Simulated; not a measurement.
The chromium ion Cr3+, 21 electrons, occupied as [Ar] 3d3. Method: non-relativistic Kohn-Sham, TPSS, spin-polarised, spherical densities, point nucleus; open shells are filled with parallel spins first; meta-GGA in the generalised Kohn-Sham scheme; computed with a radial shooting solver on a logarithmic mesh with Libxc functionals.

Local quantities along the radius. ELF = 1/(1 + alpha^2) is the electron localisation function; alpha = (tau - tau_W)/tau_unif compares the Pauli kinetic energy density with that of the uniform gas (summed over spins).

```
   r/bohr * ELF (the largest magnitude, 1, reaches the edge; | marks zero)
 0.004858 |                                                      *
 0.005521 |                                                      *
 0.006225 |                                                      *
 0.007019 |                                                      *
 0.007914 |                                                      *
 0.008923 |                                                      *
  0.01006 |                                                      *
  0.01134 |                                                      *
  0.01279 |                                                      *
  0.01442 |                                                      *
  0.01626 |                                                      *
  0.01833 |                                                      *
  0.02067 |                                                      *
   0.0233 |                                                      *
  0.02628 |                                                      *
  0.02963 |                                                      *
   0.0334 |                                                     *
  0.03796 |                                                     *
   0.0428 |                                                    *
  0.04826 |                                                  *
  0.05441 |                                               *
  0.06135 |                                         *
  0.06917 |                                *
  0.07799 |                        *
  0.08794 |                 *
  0.09915 |              *
   0.1118 |               *
    0.126 |                   *
   0.1421 |                          *
   0.1602 |                                 *
   0.1807 |                                        *
   0.2037 |                                           *
   0.2297 |                                             *
    0.261 |                                             *
   0.2943 |                                         *
   0.3318 |                                 *
   0.3741 |                    *
   0.4218 |          *
   0.4756 |       *
   0.5363 |           *
   0.6046 |                      *
   0.6817 |                                   *
   0.7686 |                                          *
   0.8667 |                                            *
   0.9771 |                                            *
    1.102 |                                          *
    1.242 |                                      *
    1.401 |                               *
    1.579 |                     *
    1.795 |           *
    2.024 |     *
    2.282 |  *
    2.572 |*
      2.9 *
     3.27 *
    3.687 *
    4.157 *
```

On this mesh the ELF has minima near r = 0.099, 0.48 bohr, which separate the shells, and maxima near 0.23 (0.83), 0.87 (0.82).

The calculation behind this took 0.13 s on one thread (processor not recorded).
